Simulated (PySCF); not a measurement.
C₂H₁₁NSi₂, singlet, at a GFN2-xTB geometry. Base run: PBE/6-31G, polarisability run with PySCF.

Input for PySCF:
```python
from pyscf import gto, scf, dft
from pyscf.prop import polarizability

mol = gto.Mole()
mol.atom = '''
    Si   -0.929742    0.058163   -0.435892
    C    -1.087073   -1.820836   -0.743970
    C    -1.878995    0.433239    1.178981
    Si    1.293271    0.734194   -0.317266
    N     2.275370   -0.025124    0.891241
    H    -1.674057    0.725549   -1.524947
    H    -2.125709   -2.132742   -0.811219
    H    -0.600291   -2.106072   -1.672294
    H    -0.626536   -2.396743    0.055090
    H    -1.868618    1.496849    1.399519
    H    -1.438068   -0.079709    2.030261
    H    -2.918546    0.123262    1.116614
    H     2.029864    0.450260   -1.554920
    H     1.428643    2.159344    0.007847
    H     2.490072   -1.004097    0.789422
    H     2.082661    0.172553    1.860096
'''
mol.basis = '6-31g'
mol.charge = 0
mol.spin = 0
mol.verbose = 3
mol.build()

mf = dft.RKS(mol)
mf.xc = 'pbe'
mf.kernel()
alpha = mf.Polarizability().polarizability()[2, 2]
print('alpha_zz =', alpha)
```

The base run was repeated with changes; each row names its change, and settings that it needs were set with it.

| change | alpha_zz (bohr³) | basis functions | core-seconds (rough) |
|---|---|---|---|
| base | 70.14 | 75 | 20 |
| basis = cc-pVDZ | 77.28 | 133 | 30 |
| basis = STO-3G | 37.40 | 44 | 8 |
| functional = pbe0 | 68.83 | 75 | 20 |
| finite field (a.u.) = 0.05; conv_tol = 1e-11 | 70.94 | 75 | 20 |
| finite field (a.u.) = 0.005; conv_tol = 1e-11 | 70.15 | 75 | 20 |
| functional = hf | … | 75 | 1 |
| basis = def2-SVP | 76.38 | 133 | 30 |
| finite field (a.u.) = 0.001; conv_tol = 1e-11 | 70.14 | 75 | 10 |
| functional = lda,vwn | 70.78 | 75 | 10 |
| finite field (a.u.) = 2e-4; conv_tol = 1e-11 | 70.14 | 75 | 10 |
| functional = camb3lyp | … | 75 | 40 |

**Question.** What belongs in the gaps?

**Answer.** 
- functional = hf, alpha_zz (bohr³): 66.64
- functional = camb3lyp, alpha_zz (bohr³): 67.92

Finite-field rows take the second difference of the energy in a field along z; a small field with loose convergence shows SCF noise divided by the square of the field, and a large one adds hyperpolarisability.
